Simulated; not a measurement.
Values are calculated unless marked as measured or tabulated.
Eu3+, configuration [Kr] 4d10 4f6 5s1 5p6 5f1 (not the ground configuration). Code: a radial shooting solver on a logarithmic mesh with Libxc functionals. Model: scalar-relativistic Kohn-Sham, B86b exchange with PBE correlation, spin-polarised, spherical densities, finite nucleus; open shells are filled with parallel spins first (spin-orbit coupling, left out, can overturn this in heavy ions); Fermi nuclear charge, rms radius 5.1115 fm.

X-ray form factor f0, the Fourier transform of the density (f0(0) = 60):

sin(theta)/lambda (1/angstrom),f0 (electrons)
0.05,59.109
0.1,56.952
0.15,54.237
0.2,51.233
0.25,48.088
0.3,44.984
0.4,39.384
0.5,34.756
0.6,30.895
0.8,24.815
1,20.572
1.25,17.221
1.5,14.983
2,11.313

Cost: the calculation behind this took 0.34 s of wall time on one thread (processor not recorded).
